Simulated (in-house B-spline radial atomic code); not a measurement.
The outermost shell (largest non-relativistic mean radius) with and without relativity; Dirac values are averaged over j. Computed with a B-spline radial code for spherical atoms: non-relativistic Hartree-Fock and Dirac-Hartree-Fock, averages of the configuration (point nuclei without relativity, finite nuclei with it).

```
ion       configuration  outermost shell  radius non-relativistic (bohr)  radius Dirac (bohr)  radius change (%)  level non-relativistic (eV)  level Dirac (eV)  spin-orbit splitting (eV)
 Ar        [Ne] 3s2 3p6               3p                           1.663               1.6621          -0.049254                      -16.082           -16.064                    0.20594
 Cr        [Ar] 3d5 4s1                ?                               ?                    ?                  ?                            ?                 ?                          ?
 Br   [Ar] 3d10 4s2 4p5               4p                          2.1116               2.1042           -0.35136                      -12.438           -12.413                    0.56128
 Kr   [Ar] 3d10 4s2 4p6                ?                               ?                    ?                  ?                            ?                 ?                          ?
 Nb        [Kr] 4d4 5s1               5s                          4.2068               4.0509            -3.7068                       -5.306           -5.5929                          -
 Tc        [Kr] 4d5 5s2               5s                          3.6498               3.5308            -3.2606                       -6.394           -6.6786                          -
 Pd           [Kr] 4d10               4d                          1.5331               1.5504             1.1312                       -9.143            -8.928                     0.5648
 Te   [Kr] 4d10 5s2 5p4               5p                          2.7011               2.6771           -0.88625                       -9.540           -9.5151                    0.87551
 Pr        [Xe] 4f3 6s2               6s                          5.0466               4.8342            -4.2097                       -4.466           -4.6737                          -
 Ho       [Xe] 4f11 6s2               6s                          4.6567               4.3763            -6.0201                       -4.840           -5.1672                          -
 Tm       [Xe] 4f13 6s2                ?                               ?                    ?                  ?                            ?                 ?                          ?
 Hg  [Xe] 4f14 5d10 6s2               6s                          3.3284               2.8434            -14.572                       -7.103           -8.9263                          -
 Ac        [Rn] 6d1 7s2               7s                          5.2341               4.6016            -12.084                       -4.381           -5.1857                          -
```

Problem. Fill in the row of Cr.

Solution. outermost shell: 4s; radius non-relativistic (bohr): 3.8431; radius Dirac (bohr): 3.7938; radius change (%): -1.2821; level non-relativistic (eV): -5.647; level Dirac (eV): -5.7391.

Problem. Fill in the row of Kr.

Solution. outermost shell: 4p; radius non-relativistic (bohr): 1.9516; radius Dirac (bohr): 1.944; radius change (%): -0.39106; level non-relativistic (eV): -14.264; level Dirac (eV): -14.243; spin-orbit splitting (eV): 0.73927.

Problem. Fill in the row of Tm.

Solution. outermost shell: 6s; radius non-relativistic (bohr): 4.5774; radius Dirac (bohr): 4.2785; radius change (%): -6.5297; level non-relativistic (eV): -4.924; level Dirac (eV): -5.2872.

Problem. Which member changes most?

Solution. Mercury (Hg): its 6s shell contracts by 14.6 %.

Time and hardware: 26 timed runs behind this needed 0.06 to 3.4 s of wall time each (median 0.59 s), on one thread (processor not recorded).
